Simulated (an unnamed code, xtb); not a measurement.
## Redistribution: C2H4F2 + CH2I2 → C2H4FI + CH2FI

Species: C2H4F2 (1,1-difluoroethane) `CC(F)F`, singlet; CH2I2 (diiodomethane) `ICI`, singlet; C2H4FI `CC(F)I`, singlet; CH2FI (fluoroiodomethane) `FCI`, singlet. The partners trade F for I; both sit on C, so the bond types are kept.

Shapes, held fixed at every level: PBE0-D4/def2-TZVP. Programs: unnamed code, xtb 6.7.1. The zero-point and thermal change to 298 K, harmonic and unscaled (PBE0-D4/def2-TZVP), is +0.4 kJ/mol.

```csv
level,kind,ΔH(298 K) (kJ/mol),less CCSD(T)/def2-TZVPP,core time (sum over the molecules)
GFN1-xTB,semi-empirical,+13.9,-34.3,–
HF/def2-TZVPP,Hartree–Fock,+53.0,+4.8,–
SPW92/def2-TZVPP,LDA,+37.5,-10.7,8.2 s
r2SCAN-D4/def2-TZVPP,meta-GGA,+38.4,-9.8,30 s
BHLYP-D4/def2-TZVPP,global hybrid,+48.1,-0.1,23 s
PBE0-D4/def2-TZVPP,global hybrid,+42.1,-6.1,19 s
wB97M-V/def2-TZVPP,range-separated hybrid,+45.2,-3.0,71 s
CCSD(T)/def2-SVP,coupled cluster or CI,+54.3,+6.1,29 s
CCSD(T)/def2-TZVPP,coupled cluster or CI,+48.2,0.0,9.4 min
```

The highest level, CCSD(T)/def2-TZVPP, gives ΔH(298 K) = +48.2 kJ/mol; the levels span +13.9 to +54.3. The column of differences is taken from that level and isn't an error. No measured value is set beside it here. For atoms past krypton def2 sets carry core potentials with scalar relativity. Outer-core shells of I are correlated in most correlated rows, in sets that cover them unevenly. Core time is wall time times threads, on shared x86 and Arm servers, and rough.

Time and hardware: 50 timed runs behind this, on 1 to 2 threads of various AMD EPYC and Intel Xeon processors (where recorded). Among them: xtb (18 runs), each on one thread; PBE0-D4/def2-TZVP vibrational analysis in the unnamed code (4 runs, 5 to 8 atoms), 12 s to 2.4 min each on 2 threads. Some hosts were shared, and the unnamed code was a development build.
